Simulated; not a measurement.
## Nudged elastic band run: AlF2H7O4W

Input file:

```yaml
crystal:
  periodic: [false, false, false]
  atoms:
    - { symbol: W, position_ang: [-0.444603, -0.524963, 0.001135] }
    - { symbol: F, position_ang: [-0.858531, -1.993439, 1.183779] }
    - { symbol: O, position_ang: [1.44211, -0.437894, 1.213732] }
    - { symbol: H, position_ang: [1.214173, -0.549709, 2.156035] }
    - { symbol: H, position_ang: [-0.678986, 0.254333, 1.507457] }
    - { symbol: F, position_ang: [-2.127344, -0.696873, -0.781716] }
    - { symbol: O, position_ang: [0.839716, -1.531841, -0.951642] }
    - { symbol: H, position_ang: [1.662, -1.827194, -0.506092] }
    - { symbol: O, position_ang: [-0.081149, 1.110908, -0.573768] }
    - { symbol: H, position_ang: [1.027189, 1.949211, -0.176116] }
    - { symbol: O, position_ang: [1.929796, 2.264514, 0.282006] }
    - { symbol: Al, position_ang: [2.873804, 0.721686, 0.935134] }
    - { symbol: H, position_ang: [3.441154, 1.168868, 2.365728] }
    - { symbol: H, position_ang: [3.720957, 0.173191, -0.298659] }
    - { symbol: H, position_ang: [1.704314, 2.960001, 0.928286] }
basis:
  gaussian: { orbitals: def2-SVP }
hamiltonian:
  xc: pbe
neb:
  order_check: false
  images: 7
  f_tol: 0.03
  max_iterations: 51
  final_atoms:
    - { symbol: W, position_ang: [0.21204459, 0.16671643, 0.0711747] }
    - { symbol: F, position_ang: [-0.67476234, -0.5041012, 2.37289419] }
    - { symbol: O, position_ang: [2.3777839, 0.3657261, -0.50135724] }
    - { symbol: H, position_ang: [2.73391243, -0.49737027, -0.79090012] }
    - { symbol: H, position_ang: [-0.92626144, 1.32122717, 0.61763844] }
    - { symbol: F, position_ang: [-1.49805432, -0.57001345, -0.3005446] }
    - { symbol: O, position_ang: [0.71201498, -1.67163319, 0.26628247] }
    - { symbol: H, position_ang: [0.09777201, -2.28474642, 0.72139371] }
    - { symbol: O, position_ang: [0.2263781, 0.99628013, -1.61285316] }
    - { symbol: H, position_ang: [1.12269933, 1.29638239, -1.8861752] }
    - { symbol: O, position_ang: [1.10864681, 0.89753992, 1.541586] }
    - { symbol: Al, position_ang: [2.95161113, 1.00422759, 1.1866479] }
    - { symbol: H, position_ang: [3.74555585, -0.1392112, 1.9795134] }
    - { symbol: H, position_ang: [3.43233744, 2.52361652, 1.09095551] }
    - { symbol: H, position_ang: [0.04292153, 0.13615848, 2.52904302] }
  initial_path:
    images:
      - { positions_ang: [[-0.444603, -0.524963, 0.001135], [-0.858531, -1.993439, 1.183779], [1.44211, -0.437894, 1.213732], [1.214173, -0.549709, 2.156035], [-0.678986, 0.254333, 1.507457], [-2.127344, -0.696873, -0.781716], [0.839716, -1.531841, -0.951642], [1.662, -1.827194, -0.506092], [-0.081149, 1.110908, -0.573768], [1.027189, 1.949211, -0.176116], [1.929796, 2.264514, 0.282006], [2.873804, 0.721686, 0.935134], [3.441154, 1.168868, 2.365728], [3.720957, 0.173191, -0.298659], [1.704314, 2.960001, 0.928286]] }
      - { positions_ang: [[-0.33932064, -0.39466891, 0.01481252], [-0.5644788, -1.69548175, 1.40720956], [1.54992955, -0.23757092, 0.88046347], [1.49421128, -0.52084853, 1.48368825], [-0.575815, 0.58217987, 1.30964523], [-2.05359216, -0.61113907, -0.53056075], [0.69239058, -1.59239193, -0.88597776], [1.44809676, -1.95183578, -0.39238942], [-0.14193851, 1.00811812, -0.86204802], [0.77729488, 1.87314877, -0.57711054], [1.77457678, 2.05289204, 0.50168334], [2.88708828, 0.7968983, 1.14846969], [3.50115854, 0.8172672, 2.08981758], [3.68837797, 0.61385822, 0.49223965], [1.52662049, 2.30037338, 1.20535618]] }
      - { positions_ang: [[-0.23403829, -0.26437483, 0.02849004], [-0.27042661, -1.3975245, 1.63064013], [1.65774911, -0.03724785, 0.54719495], [1.77424957, -0.49198806, 0.81134149], [-0.472644, 0.91002674, 1.11183346], [-1.97984031, -0.52540513, -0.27940549], [0.54506515, -1.65294285, -0.82031352], [1.23419352, -2.07647757, -0.27868684], [-0.20272802, 0.90532823, -1.15032805], [0.52740076, 1.79708653, -0.97810508], [1.61935757, 1.84127007, 0.72136069], [2.90037256, 0.87211061, 1.36180539], [3.56116308, 0.4656664, 1.81390716], [3.65579894, 1.05452545, 1.28313831], [1.34892699, 1.64074576, 1.48242637]] }
      - { positions_ang: [[-0.12875593, -0.13408074, 0.04216756], [0.02362559, -1.09956724, 1.85407069], [1.76556866, 0.16307523, 0.21392642], [2.05428785, -0.4631276, 0.13899474], [-0.369473, 1.2378736, 0.91402169], [-1.90608847, -0.4396712, -0.02825024], [0.39773973, -1.71349378, -0.75464927], [1.02029027, -2.20111935, -0.16498427], [-0.26351753, 0.80253835, -1.43860807], [0.27750663, 1.7210243, -1.37909962], [1.46413835, 1.62964811, 0.94103803], [2.91365684, 0.94732291, 1.57514108], [3.62116762, 0.1140656, 1.53799673], [3.6232199, 1.49519267, 2.07403696], [1.17123348, 0.98111814, 1.75949655]] }
      - { positions_ang: [[-0.02347358, -0.00378666, 0.05584508], [0.31767778, -0.80160999, 2.07750125], [1.87338822, 0.3633983, -0.1193421], [2.33432613, -0.43426713, -0.53335201], [-0.266302, 1.56572047, 0.71620992], [-1.83233662, -0.35393727, 0.22290502], [0.2504143, -1.7740447, -0.68898503], [0.80638703, -2.32576114, -0.05128169], [-0.32430704, 0.69974846, -1.72688809], [0.02761251, 1.64496206, -1.78009416], [1.30891914, 1.41802614, 1.16071537], [2.92694112, 1.02253522, 1.78847678], [3.68117216, -0.2375352, 1.26208631], [3.59064087, 1.93585989, 2.86493562], [0.99353998, 0.32149052, 2.03656674]] }
      - { positions_ang: [[0.03540597, 0.03883911, 0.05967748], [0.06956775, -0.72723279, 2.15134948], [1.99948714, 0.36398025, -0.21484588], [2.43422271, -0.45004291, -0.59773904], [-0.43129186, 1.50459715, 0.69156705], [-1.74876605, -0.40795631, 0.09204261], [0.36581447, -1.74844182, -0.45016816], [0.62923328, -2.31550746, 0.14188716], [-0.18663576, 0.77388138, -1.69837936], [0.30138422, 1.55781714, -1.80661442], [1.25885106, 1.28790459, 1.25593303], [2.93310862, 1.01795831, 1.63801956], [3.69726808, -0.2129542, 1.44144308], [3.55106501, 2.08279905, 2.42144059], [0.75588537, 0.27515751, 2.15968581]] }
      - { positions_ang: [[0.09428551, 0.08146489, 0.06350989], [-0.17854228, -0.6528556, 2.22519772], [2.12558606, 0.3645622, -0.31034967], [2.53411928, -0.4658187, -0.66212607], [-0.59628172, 1.44347382, 0.66692418], [-1.66519547, -0.46197536, -0.03881979], [0.48121464, -1.72283895, -0.21135128], [0.45207952, -2.30525378, 0.33505601], [-0.04896447, 0.84801429, -1.66987063], [0.57515592, 1.47067223, -1.83313468], [1.20878298, 1.15778303, 1.35115069], [2.93927612, 1.0133814, 1.48756234], [3.713364, -0.1883732, 1.62079986], [3.51148915, 2.22973821, 1.97794556], [0.51823075, 0.2288245, 2.28280488]] }
      - { positions_ang: [[0.15316505, 0.12409066, 0.06734229], [-0.42665231, -0.5784784, 2.29904595], [2.25168498, 0.36514415, -0.40585345], [2.63401586, -0.48159448, -0.7265131], [-0.76127158, 1.38235049, 0.64228131], [-1.5816249, -0.51599441, -0.16968219], [0.59661481, -1.69723607, 0.02746559], [0.27492576, -2.2950001, 0.52822486], [0.08870681, 0.92214721, -1.64136189], [0.84892762, 1.38352731, -1.85965494], [1.15871489, 1.02766147, 1.44636834], [2.94544362, 1.0088045, 1.33710512], [3.72945993, -0.1637922, 1.80015663], [3.4719133, 2.37667737, 1.53445054], [0.28057614, 0.18249149, 2.40592395]] }
      - { positions_ang: [[0.21204459, 0.16671643, 0.0711747], [-0.67476234, -0.5041012, 2.37289419], [2.3777839, 0.3657261, -0.50135724], [2.73391243, -0.49737027, -0.79090012], [-0.92626144, 1.32122717, 0.61763844], [-1.49805432, -0.57001345, -0.3005446], [0.71201498, -1.67163319, 0.26628247], [0.09777201, -2.28474642, 0.72139371], [0.2263781, 0.99628013, -1.61285316], [1.12269933, 1.29638239, -1.8861752], [1.10864681, 0.89753992, 1.541586], [2.95161113, 1.00422759, 1.1866479], [3.74555585, -0.1392112, 1.9795134], [3.43233744, 2.52361652, 1.09095551], [0.04292153, 0.13615848, 2.52904302]] }
```

Launched with:

```bash
$ dft run input.yaml --threads 4 --pin off --max-ram 5120MiB --backend cpu --events-out ev --progress --plain --runs-dir out
```

Output, in part (warnings, iteration lines):

```
NEB end point (image 0): max|allowed force component| = 2.676e-2 eV/Å (the criterion of neb.relax_end_points is 1.000e-2)
NEB end point (image 8): max|allowed force component| = 1.636e-2 eV/Å (the criterion of neb.relax_end_points is 1.000e-2)
NEB iter   1: max|band force component| = 1.113e2 eV/Å  barrier→ = 53.8440 eV  barrier← = 52.7838 eV  Δτ_max = 0.2000 Å  (844 SCF iters)
NEB iter   2: max|band force component| = 2.770e1 eV/Å  barrier→ = 16.3717 eV  barrier← = 15.3116 eV  Δτ_max = 0.2000 Å  (331 SCF iters)
NEB iter   3: max|band force component| = 1.314e1 eV/Å  barrier→ = 9.8166 eV  barrier← = 8.7564 eV  Δτ_max = 0.2000 Å  (302 SCF iters)
NEB iter   4: max|band force component| = 5.913e0 eV/Å  barrier→ = 5.2391 eV  barrier← = 4.1789 eV  Δτ_max = 0.2000 Å  (297 SCF iters)
NEB iter   5: max|band force component| = 3.638e0 eV/Å  barrier→ = 4.0921 eV  barrier← = 3.0319 eV  Δτ_max = 0.2000 Å  (289 SCF iters)
NEB iter   6: max|band force component| = 4.301e0 eV/Å  barrier→ = 3.5663 eV  barrier← = 2.5061 eV  Δτ_max = 0.2000 Å  (296 SCF iters)
NEB iter   7: max|band force component| = 2.826e0 eV/Å  barrier→ = 3.0484 eV  barrier← = 1.9882 eV  Δτ_max = 0.2000 Å  (278 SCF iters)
NEB iter   8: max|band force component| = 2.574e0 eV/Å  barrier→ = 2.5671 eV  barrier← = 1.5069 eV  Δτ_max = 0.2000 Å  (279 SCF iters)
NEB iter   9: max|band force component| = 9.383e-1 eV/Å  barrier→ = 2.1636 eV  barrier← = 1.1034 eV  Δτ_max = 0.2000 Å  (273 SCF iters)
NEB iter  10: max|band force component| = 1.248e0 eV/Å  barrier→ = 1.9078 eV  barrier← = 0.8476 eV  Δτ_max = 0.1002 Å  (263 SCF iters)
NEB iter  11: max|band force component| = 5.139e-1 eV/Å  barrier→ = 1.8016 eV  barrier← = 0.7414 eV  CI = image 4  Δτ_max = 0.2000 Å  (266 SCF iters)
NEB iter  12: max|band force component| = 6.249e-1 eV/Å  barrier→ = 1.6271 eV  barrier← = 0.5669 eV  CI = image 4  Δτ_max = 0.1007 Å  (273 SCF iters)
NEB iter  13: max|band force component| = 5.354e-1 eV/Å  barrier→ = 1.5505 eV  barrier← = 0.4903 eV  CI = image 4  Δτ_max = 0.1004 Å  (254 SCF iters)
NEB iter  14: max|band force component| = 9.230e-1 eV/Å  barrier→ = 1.5112 eV  barrier← = 0.4510 eV  CI = image 7  Δτ_max = 0.0509 Å  (268 SCF iters)
NEB iter  15: max|band force component| = 8.402e-1 eV/Å  barrier→ = 1.5245 eV  barrier← = 0.4643 eV  CI = image 7  Δτ_max = 0.0505 Å  (243 SCF iters)
NEB iter  16: max|band force component| = 8.237e-1 eV/Å  barrier→ = 1.5223 eV  barrier← = 0.4621 eV  CI = image 7  Δτ_max = 0.1002 Å  (245 SCF iters)
NEB iter  17: max|band force component| = 6.760e-1 eV/Å  barrier→ = 1.5686 eV  barrier← = 0.5084 eV  CI = image 4  Δτ_max = 0.1013 Å  (259 SCF iters)
NEB iter  18: max|band force component| = 6.716e-1 eV/Å  barrier→ = 1.5040 eV  barrier← = 0.4438 eV  CI = image 4  Δτ_max = 0.1003 Å  (256 SCF iters)
NEB iter  19: max|band force component| = 8.781e-1 eV/Å  barrier→ = 1.4390 eV  barrier← = 0.3788 eV  CI = image 4  Δτ_max = 0.0501 Å  (256 SCF iters)
NEB iter  20: max|band force component| = 8.167e-1 eV/Å  barrier→ = 1.4240 eV  barrier← = 0.3638 eV  CI = image 4  Δτ_max = 0.0500 Å  (245 SCF iters)
NEB iter  21: max|band force component| = 7.792e-1 eV/Å  barrier→ = 1.4176 eV  barrier← = 0.3574 eV  CI = image 4  Δτ_max = 0.1008 Å  (240 SCF iters)
NEB iter  22: max|band force component| = 8.019e-1 eV/Å  barrier→ = 1.4186 eV  barrier← = 0.3584 eV  CI = image 4  Δτ_max = 0.1002 Å  (255 SCF iters)
NEB iter  23: max|band force component| = 9.011e-1 eV/Å  barrier→ = 1.5555 eV  barrier← = 0.4953 eV  CI = image 4  Δτ_max = 0.0999 Å  (255 SCF iters)
NEB iter  24: max|band force component| = 8.284e-1 eV/Å  barrier→ = 1.5392 eV  barrier← = 0.4791 eV  CI = image 4  Δτ_max = 0.1987 Å  (257 SCF iters)
NEB iter  25: max|band force component| = 7.581e-1 eV/Å  barrier→ = 1.5329 eV  barrier← = 0.4727 eV  CI = image 4  Δτ_max = 0.1983 Å  (264 SCF iters)
NEB iter  26: max|band force component| = 7.083e-1 eV/Å  barrier→ = 1.5427 eV  barrier← = 0.4825 eV  CI = image 4  Δτ_max = 0.2000 Å  (249 SCF iters)
NEB iter  27: max|band force component| = 9.787e-1 eV/Å  barrier→ = 1.5508 eV  barrier← = 0.4906 eV  CI = image 4  Δτ_max = 0.0999 Å  (251 SCF iters)
NEB iter  28: max|band force component| = 2.586e0 eV/Å  barrier→ = 1.5447 eV  barrier← = 0.4845 eV  CI = image 4  Δτ_max = 0.0503 Å  (247 SCF iters)
NEB iter  29: max|band force component| = 7.762e-1 eV/Å  barrier→ = 1.5502 eV  barrier← = 0.4901 eV  CI = image 4  Δτ_max = 0.1002 Å  (243 SCF iters)
NEB iter  30: max|band force component| = 7.808e-1 eV/Å  barrier→ = 1.6004 eV  barrier← = 0.5402 eV  CI = image 4  Δτ_max = 0.1003 Å  (242 SCF iters)
NEB iter  31: max|band force component| = 4.754e-1 eV/Å  barrier→ = 1.5599 eV  barrier← = 0.4997 eV  CI = image 4  Δτ_max = 0.1979 Å  (240 SCF iters)
NEB iter  32: max|band force component| = 7.178e-1 eV/Å  barrier→ = 1.5565 eV  barrier← = 0.4963 eV  CI = image 4  Δτ_max = 0.1000 Å  (254 SCF iters)
NEB iter  33: max|band force component| = 3.923e-1 eV/Å  barrier→ = 1.5800 eV  barrier← = 0.5198 eV  CI = image 4  Δτ_max = 0.1978 Å  (248 SCF iters)
NEB iter  34: max|band force component| = 4.043e-1 eV/Å  barrier→ = 1.5923 eV  barrier← = 0.5321 eV  CI = image 4  Δτ_max = 0.2000 Å  (254 SCF iters)
NEB iter  35: max|band force component| = 5.261e-1 eV/Å  barrier→ = 1.6406 eV  barrier← = 0.5805 eV  CI = image 4  Δτ_max = 0.2000 Å  (253 SCF iters)
NEB iter  36: max|band force component| = 6.870e-1 eV/Å  barrier→ = 1.6842 eV  barrier← = 0.6241 eV  CI = image 4  Δτ_max = 0.1001 Å  (255 SCF iters)
NEB iter  37: max|band force component| = 6.583e-1 eV/Å  barrier→ = 1.6995 eV  barrier← = 0.6393 eV  CI = image 4  Δτ_max = 0.2000 Å  (244 SCF iters)
NEB iter  38: max|band force component| = 7.163e-1 eV/Å  barrier→ = 1.7305 eV  barrier← = 0.6703 eV  CI = image 4  Δτ_max = 0.1985 Å  (259 SCF iters)
NEB iter  39: max|band force component| = 8.698e-1 eV/Å  barrier→ = 1.7151 eV  barrier← = 0.6549 eV  CI = image 4  Δτ_max = 0.1982 Å  (255 SCF iters)
NEB iter  40: max|band force component| = 9.089e-1 eV/Å  barrier→ = 1.7316 eV  barrier← = 0.6714 eV  CI = image 4  Δτ_max = 0.1987 Å  (257 SCF iters)
NEB iter  41: max|band force component| = 9.321e-1 eV/Å  barrier→ = 1.7463 eV  barrier← = 0.6862 eV  CI = image 4  Δτ_max = 0.1999 Å  (250 SCF iters)
NEB iter  42: max|band force component| = 8.615e-1 eV/Å  barrier→ = 1.7113 eV  barrier← = 0.6511 eV  CI = image 4  Δτ_max = 0.2000 Å  (246 SCF iters)
NEB iter  43: max|band force component| = 5.942e-1 eV/Å  barrier→ = 1.5464 eV  barrier← = 0.4863 eV  CI = image 4  Δτ_max = 0.2000 Å  (261 SCF iters)
NEB iter  44: max|band force component| = 5.839e-1 eV/Å  barrier→ = 1.4968 eV  barrier← = 0.4367 eV  CI = image 4  Δτ_max = 0.2000 Å  (262 SCF iters)
NEB iter  45: max|band force component| = 7.532e-1 eV/Å  barrier→ = 1.5358 eV  barrier← = 0.4756 eV  CI = image 4  Δτ_max = 0.2000 Å  (259 SCF iters)
NEB iter  46: max|band force component| = 7.490e-1 eV/Å  barrier→ = 1.6048 eV  barrier← = 0.5446 eV  CI = image 4  Δτ_max = 0.1998 Å  (262 SCF iters)
NEB iter  47: max|band force component| = 9.648e-1 eV/Å  barrier→ = 1.7508 eV  barrier← = 0.6906 eV  CI = image 4  Δτ_max = 0.1989 Å  (257 SCF iters)
NEB iter  48: max|band force component| = 1.290e0 eV/Å  barrier→ = 2.0100 eV  barrier← = 0.9499 eV  CI = image 4  Δτ_max = 0.1989 Å  (255 SCF iters)
NEB iter  49: max|band force component| = 1.609e0 eV/Å  barrier→ = 2.3215 eV  barrier← = 1.2613 eV  CI = image 4  Δτ_max = 0.1981 Å  (256 SCF iters)
NEB iter  50: max|band force component| = 2.085e0 eV/Å  barrier→ = 2.5743 eV  barrier← = 1.5141 eV  CI = image 4  Δτ_max = 0.1986 Å  (260 SCF iters)
NEB iter  51: max|band force component| = 2.305e0 eV/Å  barrier→ = 2.9580 eV  barrier← = 1.8978 eV  CI = image 4  Δτ_max = 0.1995 Å  (260 SCF iters)
Error: NEB band did not converge after 51 iterations: max|band force component| = 2.31e0 eV/Å (threshold 3.0e-2); raise `neb.max_iterations` in a new run, which can start from the last band evaluated (`neb.initial_path`, with `crystal.atoms` and `neb.final_atoms` set to its first and last images), …
```

The run ended unconverged. The band didn't meet its force threshold, so its energies are provisional: the largest band force was still 2.31 eV/Å, and over the last iterations the top moved between 2.32 and 2.96 eV. Neighbouring images lie up to 2.8 Å apart, so the band is torn or far too coarse. Inner images lie below an end point, which means an intermediate or an end that isn't the lowest structure nearby. The orbitals stay closed-shell, which can raise the energy where a bond breaks towards radicals; this wasn't checked here.

Final band (atoms are numbered from 1 in the order of the input):

```csv
image,path coordinate (Å),energy (kJ/mol),W1–F2 (Å),H10–O11 (Å),O11–H15 (Å)
0,0.00,0.0,1.93,1.06,0.98
1,2.19,9.8,1.93,1.07,0.98
2,4.39,78.8,1.88,1.82,0.97
3,6.58,139.9,1.88,3.89,0.96
4,8.77,285.4,1.88,4.50,1.03
5,11.57,111.8,1.90,3.55,0.97
6,14.36,27.7,1.89,2.77,0.97
7,17.16,37.7,1.91,3.71,0.97
8,19.95,102.3,2.56,3.45,1.64
```

Time of the run: 20 min on 4 threads of Arm Neoverse V2, on a shared host, peak memory 0.3 GiB.
